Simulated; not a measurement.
Cost and result for the atomization energy of `C[O][Ag-][P+](C)(C)C` (19 atoms, 18 bonds).

```xyz
19

C    -3.1536    1.8319   -2.2450
O    -2.9221    0.6234   -1.6139
Ag   -1.2436    0.1680   -0.6436
P     0.6350   -0.4779    0.5027
C     0.7670    0.1402    2.2090
C     0.8505   -2.2737    0.7010
C     2.2097    0.0446   -0.2436
H    -3.1293    2.7019   -1.5639
H    -2.4394    2.0534   -3.0589
H    -4.1552    1.8289   -2.7060
H    -0.0912   -0.2053    2.7872
H     1.6877   -0.2051    2.6860
H     0.7514    1.2311    2.2014
H     1.7661   -2.5041    1.2516
H    -0.0059   -2.6854    1.2371
H     0.8920   -2.7449   -0.2821
H     2.2323    1.1328   -0.3190
H     2.2870   -0.3655   -1.2515
H     3.0615   -0.2942    0.3516
```

The species carries charge 0 and has multiplicity 1. Correlated methods include outer-core shells of Ag, which these sets cover unevenly. Ag: def2 effective core potential. Geometry: relaxed with PBE0-D4/def2-TZVP. It is one conformer, not always the lowest. Program: an electronic-structure code. All runs use 4 threads of an AMD EPYC 7R13 on a shared host and a share of an NVIDIA H100 80 GB. Times are those of one run each, without the atoms' runs, and a repeat can differ threefold. Electronic energies, without spin–orbit coupling; frozen cores. CCSD(T)/CBS adds CCSD(T) − MP2 in def2-TZVPP to the MP2 limit, and its time is that of the two runs behind it. T1 = 0.016. With those shells the extrapolation isn't a true limit. B3LYP takes the VWN-RPA correlation (the form of Gaussian; ORCA's B3LYP/G). HSE06 is the plane-wave form, built on full-range PBE exchange.

CCSD(T)/CBS is a level of theory with its own doubt, some kJ/mol a heavy atom from the limit and from the frozen cores, so smaller differences don't rank the functionals.

| level | functions | wall time | atomization (kcal/mol) | difference from CCSD(T)/CBS | per bond |
| --- | --- | --- | --- | --- | --- |
| CCSD(T)/def2-SVP | 179 | 4.1 s | 1539.5 | -88.3 | -4.9 |
| MP2/def2-QZVPP | 803 | 6 s | 1629.0 | 1.2 | 0.1 |
| revPBE-D4/def2-TZVPP | 421 | 7 s | 1621.9 | -5.9 | -0.3 |
| PBE-QIDH/def2-TZVPP | 421 | 7 s | 1614.7 | -13.1 | -0.7 |
| BHLYP-D4/def2-TZVPP | 421 | 7.5 s | 1582.8 | -45.0 | -2.5 |
| BLYP-D4/def2-TZVPP | 421 | 8 s | 1626.1 | -1.7 | -0.1 |
| r2SCANh-D4/def2-TZVPP | 421 | 8.5 s | 1624.9 | -2.9 | -0.2 |
| HSE06-D4/def2-TZVPP | 421 | 8.5 s | 1630.4 | 2.6 | 0.1 |
| r2SCAN-D4/def2-TZVPP (with forces) | 421 | 9 s | 1634.9 | 7.1 | 0.4 |
| B97M-V/def2-TZVPP | 421 | 12 s | 1630.2 | 2.4 | 0.1 |
| B3LYP-D4/def2-TZVPP (with forces) | 421 | 13 s | 1628.2 | 0.4 | 0.0 |
| CCSD(T)/def2-TZVPP | 421 | 41 s | 1585.6 | -42.2 | -2.3 |
| CCSD(T)/CBS(def2) | – | 47 s | 1627.8 | 0.0 | 0.0 |

The D4 term adds +18.0 kcal/mol with B3LYP and +9.6 kcal/mol with PBE0; it sums over pairs of atoms, weighted by their polarisabilities, and B3LYP, whose exchange is more repulsive, gets the larger term. In def2-TZVPP, CCSD(T) changes the Hartree–Fock value by +411.9 kcal/mol (the triples alone add +24.4 kcal/mol) and MP2 changes it by +430.2 kcal/mol; breaking electron pairs costs correlation energy, which Hartree–Fock lacks. From BLYP to BHLYP (50 % exact exchange), in def2-TZVPP and without D4, the atomization energy moves by −33.2 kcal/mol: exact exchange takes away binding that semilocal exchange gives to molecules.
